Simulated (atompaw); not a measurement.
**PBEsol PAW (atompaw) dataset for Ba, scalar-relativistic all-electron reference.**

The input file (atompaw 4.2.0.5):

```
Ba 56
GGA-PBESOL scalarrelativistic loggrid 2001 logderivrange -4 5 226
6 6 5 0 0 0
6 0 1
6 1 0
5 2 0
0 0 0
c
c
c
c
c
v
c
c
c
v
v
c
c
v
2
3.00 2.65 2.75 2.80
y
0.05
n
n
y
3
n
custom rrkj vanderbiltortho besselshape
bessel
3.00
3.00
3.00
3.00
3.00
3.00
PWSCFOUT
UPFDX 0.0125d0 UPFXMIN -7.d0 UPFZMESH 56.d0
END
```

Command:

```bash
atompaw < Ba.input > Ba.log
```

The program printed (summary file):

```
[... start of the log left out ...]
   Valence                  :     -411.23722819606871

 PAW parameters:
       lmax =            2
         rc =    3.0123612551233894
        irc =         1512
   rc_shape =    2.6519724087971905
    rc_vloc =    2.7608588778836238
    rc_core =    2.8169672634317733
   Vloc: truncated form - Vps(r)=A.sin(qr)/r for r<rc
   Projector type: RRKJ pseudization + Vanderbilt ortho.
   Bessel compensation charge shape zeroed at   2.6520E+00

 Number of basis functions     6
 No.   n  nodes  l      Energy         Cp coeff         Occ
  1    6    5    0   -0.5577220E+00  0.1236604E+03  0.1000000E+01
  2  999    6    0    0.5000000E-01  0.2238203E+02  0.0000000E+00
  3    5    3    1   -0.1792249E+01 -0.1795948E+01  0.6000000E+01
  4    6    4    1   -0.3649657E+00 -0.4707821E+01  0.0000000E+00
  5    5    2    2   -0.5203929E+00  0.2389416E+00  0.0000000E+00
  6  999    3    2    0.3000000E+01  0.1726740E+01  0.0000000E+00

 Eigenvalues of overlap operator (in the basis of projectors):
    1       -2.87514144E+05
    2        1.79308691E-01
    3        1.80006220E+00
    4        5.08430243E+00
    5        5.31421741E+00
    6        1.88930884E+01

The overlap operator has at least one negative eigenvalue!
It might be not positive definite...
Program is stopping.
This probably means that your projectors are too similar
or that your PAW basis is incomplete.
Advice: try to change your input parameters (f.i. : reference energies).
```

The run stopped because the overlap operator built from these waves and projectors is not positive definite.

The run took about 4.2 s on one core of a shared server CPU.
